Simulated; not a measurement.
Reactions of `FC(F)CC(F)(F)C(F)(F)F`.

Isolated molecules relaxed with PBE0-D4/def2-TZVP; ΔE leaves out vibrations. CBS: MP2 limit from def2 TZ/QZ plus the TZ coupled-cluster correction, frozen cores. This one scheme is used for every species. Functionals use def2-TZVPP. For Br outer-core shells are correlated without core-valence functions, which leaves a few kJ/mol of doubt a bond. Scalar relativity is left out up to krypton. One conformer a species, not always the lowest.

```
                                                               reaction  CCSD/CBS(def2) (kJ/mol)  ωB97M-V (kJ/mol)  PBE-D4 (kJ/mol)  r2SCAN-D4 (kJ/mol)
              `FC(F)CC(F)(F)C(F)(F)F` + H₂ → `FC(F)C(F)(F)F` + `CC(F)F`                      -61               -51              -54                 -50
    `FC(F)CC(F)(F)C(F)(F)F` + `C=CCO` → `C=CCOC(F)(F)F` + `FC(F)CC(F)F`                      -31               -30              -29                 -30
`FC(F)CC(F)(F)C(F)(F)F` + `O[SiH3]` → `FC(F)(F)O[SiH3]` + `FC(F)CC(F)F`                      -25               -23              -24                 -24
           `FC(F)CC(F)(F)C(F)(F)F` + HBr → `FC(F)CBr` + `FC(F)C(F)(F)F`                       30                37               28                  36
```

Give the CCSD(T)/CBS values in the same order. (An estimate is asked.)

The program gave: -54, -29, -22, 31 kJ/mol.

Largest T1 diagnostic: 0.012, for `FC(F)CC(F)(F)C(F)(F)F`.

Wall times of runs on species here: PBE0-D4/def2-TZVP vibrational analysis (10 runs), 0.15 s to 2.3 min each. They ran on 2 to 4 threads of various AMD EPYC, Arm Neoverse and Intel Xeon processors (where recorded), plus one NVIDIA H100 GPU for one of the runs. Some shared hosts and GPUs; development build.
